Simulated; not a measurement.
Kr+, configuration [Ar] 3d10 4p5 4f2 (not the ground configuration). Calculated with a radial shooting solver on a logarithmic mesh with Libxc functionals: Dirac Kohn-Sham, LDA (Slater exchange, Perdew-Wang correlation), spin-unpolarised, spherical densities, point nucleus; open shells fill j = l - 1/2 first.

Unscreened Slater integrals over Kohn-Sham orbitals (hartree). Large and small components are both included. Empty in this configuration: 4s1/2.

| integral | value |
|---|---|
| F0(4f5/2,4f5/2) | 0.14385 |
| F2(4f5/2,4f5/2) | 0.074284 |
| F4(4f5/2,4f5/2) | 0.048117 |
| F0(4f5/2,4p3/2) | 0.18755 |
| F2(4f5/2,4p3/2) | 0.033082 |
| G2(4f5/2,4p3/2) | 0.012817 |
| G4(4f5/2,4p3/2) | 0.0083404 |
| F0(4f5/2,4p1/2) | 0.18763 |
| G2(4f5/2,4p1/2) | 0.012246 |
| F0(4f5/2,3d5/2) | 0.18900 |
| F2(4f5/2,3d5/2) | 0.0050600 |
| F4(4f5/2,3d5/2) | 0.00077059 |
| G1(4f5/2,3d5/2) | 0.00059566 |
| G3(4f5/2,3d5/2) | 0.00033448 |
| G5(4f5/2,3d5/2) | 0.00022729 |
| F0(4f5/2,4s1/2) | 0.18814 |
| G3(4f5/2,4s1/2) | 0.0067195 |
| F0(4p3/2,4p3/2) | 0.54285 |
| F2(4p3/2,4p3/2) | 0.28690 |
| F0(4p3/2,4p1/2) | 0.54737 |
| G2(4p3/2,4p1/2) | 0.28897 |
| F0(4p3/2,3d5/2) | 0.70227 |
| F2(4p3/2,3d5/2) | 0.15709 |
| G1(4p3/2,3d5/2) | 0.053332 |
| G3(4p3/2,3d5/2) | 0.049949 |
| F0(4p3/2,4s1/2) | 0.57669 |
| G1(4p3/2,4s1/2) | 0.38754 |
| F0(4p1/2,4p1/2) | 0.55203 |
| F0(4p1/2,3d5/2) | 0.71295 |
| G3(4p1/2,3d5/2) | 0.051884 |
| F0(4p1/2,4s1/2) | 0.58232 |
| G1(4p1/2,4s1/2) | 0.39454 |
| F0(3d5/2,3d5/2) | 1.6524 |
| F2(3d5/2,3d5/2) | 0.79495 |
| F4(3d5/2,3d5/2) | 0.50088 |
| F0(3d5/2,4s1/2) | 0.78623 |
| G2(3d5/2,4s1/2) | 0.070367 |
| F0(4s1/2,4s1/2) | 0.61910 |

The calculation behind this took 0.18 s of wall time on one thread (processor not recorded).
